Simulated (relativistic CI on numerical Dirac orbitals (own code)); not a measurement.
# Inner-shell lines of I XXXI

These numbers are calculated, not measured: Dirac-Coulomb-Breit CI, KLI orbitals optimised for each configuration, a model potential for QED, unscaled Slater integrals (own radial code, finite nucleus).

Configuration list (outside the closed core 1s2 2s2 3s2 3p6): 2p⁶3d⁵, 2p⁵3d⁶, 2p⁵3d⁵4s. Levels of other configurations are missing.

The table holds the strongest lines. The upper levels have an inner-shell vacancy. Auger decay, open to those above the ionisation limit, is not computed, and radiative decays to configurations outside the model are missing too. Absolute energies can be off by a few tenths of a per cent, so close lines can change order. LS names give the leading component, which can be well under half, for lower levels too. Brackets number the levels in order of energy.

| λ (Å) | Upper | Lower | A (s⁻¹) | gA (s⁻¹) |
| --- | --- | --- | --- | --- |
| 3.05331 | 2p⁵3d⁶ ²G°9/2 [140] | 2p⁶3d⁵ ²G9/2 [31] | 1.61e+14 | 1.61e+15 |
| 3.05202 | 2p⁵3d⁶ ²I°13/2 [99] | 2p⁶3d⁵ ²I13/2 [16] | 2.62e+14 | 3.67e+15 |
| 3.05166 | 2p⁵3d⁶ ²F°7/2 [122] | 2p⁶3d⁵ ²F7/2 [24] | 2.00e+14 | 1.60e+15 |
| 3.04952 | 2p⁵3d⁶ ⁴F°9/2 [116] | 2p⁶3d⁵ ²H9/2 [19] | 1.71e+14 | 1.71e+15 |
| 3.04898 | 2p⁵3d⁶ ²G°9/2 [135] | 2p⁶3d⁵ ²G9/2 [27] | 2.27e+14 | 2.27e+15 |
| 3.04891 | 2p⁵3d⁶ ²I°11/2 [105] | 2p⁶3d⁵ ²I11/2 [11] | 2.24e+14 | 2.69e+15 |
| 3.04773 | 2p⁵3d⁶ ⁴G°11/2 [82] | 2p⁶3d⁵ ⁴G11/2 [4] | 3.24e+14 | 3.89e+15 |
| 3.04764 | 2p⁵3d⁶ ⁶P°5/2 [53] | 2p⁶3d⁵ ⁶S5/2 [1] | 3.34e+14 | 2.00e+15 |
| 3.04379 | 2p⁵3d⁶ ²G°9/2 [93] | 2p⁶3d⁵ ⁴G11/2 [4] | 2.29e+14 | 2.29e+15 |
| 3.04326 | 2p⁵3d⁶ ²F°7/2 [148] | 2p⁶3d⁵ ²G9/2 [31] | 4.15e+14 | 3.32e+15 |
| 3.04288 | 2p⁵3d⁶ ²F°7/2 [120] | 2p⁶3d⁵ ²G9/2 [15] | 2.03e+14 | 1.62e+15 |
| 3.04274 | 2p⁵3d⁶ ²G°9/2 [143] | 2p⁶3d⁵ ²H11/2 [28] | 4.35e+14 | 4.35e+15 |
| 3.04207 | 2p⁵3d⁶ ⁴F°7/2 [104] | 2p⁶3d⁵ ⁴G9/2 [6] | 2.74e+14 | 2.19e+15 |
| 3.0419 | 2p⁵3d⁶ ²H°11/2 [124] | 2p⁶3d⁵ ²I13/2 [16] | 4.40e+14 | 5.28e+15 |
| 3.04011 | 2p⁵3d⁶ ²H°9/2 [123] | 2p⁶3d⁵ ²I11/2 [11] | 2.77e+14 | 2.77e+15 |
| 2.85593 | 2p⁵3d⁶ ²I°13/2 [166] | 2p⁶3d⁵ ²I13/2 [16] | 1.56e+14 | 2.18e+15 |
| 2.85399 | 2p⁵3d⁶ ⁴F°9/2 [157] | 2p⁶3d⁵ ⁴G11/2 [4] | 2.05e+14 | 2.05e+15 |
| 2.8514 | 2p⁵3d⁶ ²G°9/2 [195] | 2p⁶3d⁵ ²H11/2 [28] | 1.71e+14 | 1.71e+15 |
| 2.84954 | 2p⁵3d⁶ ²H°11/2 [198] | 2p⁶3d⁵ ²H11/2 [28] | 2.79e+14 | 3.35e+15 |
| 2.84793 | 2p⁵3d⁶ ²H°11/2 [181] | 2p⁶3d⁵ ²I13/2 [16] | 2.87e+14 | 3.45e+15 |

The run behind this took 2.1 s of wall time on one thread (processor not recorded).
